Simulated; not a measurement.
Computed with an electronic-structure code on PBE0-D4/def2-TZVP structures; ΔE is electronic, products minus reactants. CBS: MP2 limit from def2 TZ/QZ plus the TZ coupled-cluster correction, frozen cores. This one scheme is used for every species. Functionals use def2-TZVPP. B3LYP here is the variant with VWN-RPA as its local correlation; programs differ in this. For Br outer-core shells are correlated without core-valence functions, which leaves a few kJ/mol of doubt a bond. Scalar relativity is left out up to krypton. Each species was taken in one conformer, which may not be the lowest.

`COBCCl` + HBr → `COBBr` + `CCl`  (ligand exchange at a B–C bond)

```
             level  ΔE (kcal/mol)  difference from CCSD(T)/CBS
         r2SCAN-D4          -19.3                         -0.3
          B3LYP-D4          -18.4                          0.6
           ωB97X-V          -18.7                          0.3
            r2SCAN          -19.5                         -0.5
             B3LYP          -19.0                          0.0
CCSD(T)/def2-TZVPP          -18.6                          0.4
     HF/def2-QZVPP          -20.2                         -1.2
SCS-MP2/def2-QZVPP          -19.8                         -0.8
      HF/CBS(def2)          -20.2                         -1.2
    CCSD/CBS(def2)          -19.1                         -0.1
       CCSD(T)/CBS          -19.0                            0
```

Largest T1 diagnostic among the species: 0.012.

CCSD(T)/CBS has its own doubt, a few kJ/mol and more with outer-core shells, so smaller differences from it don't rank the levels.

Wall times of runs on species here (2 to 11 atoms): PBE0-D4/def2-TZVPP single point (4 runs), 0.5 to 2.7 s each; wB97X-V/def2-TZVPP single point (4 runs), 1.1 to 7 s each; MP2/def2-QZVPP single point (2 runs), 9 to 21 s each; CCSD(T)/def2-TZVPP single point (4 runs), 0.89 s to 2.5 min each. They ran on 2 to 4 threads of AMD EPYC 7R13 or Arm Neoverse V1 (where recorded). Some hosts were shared with other jobs. The program was a development build.
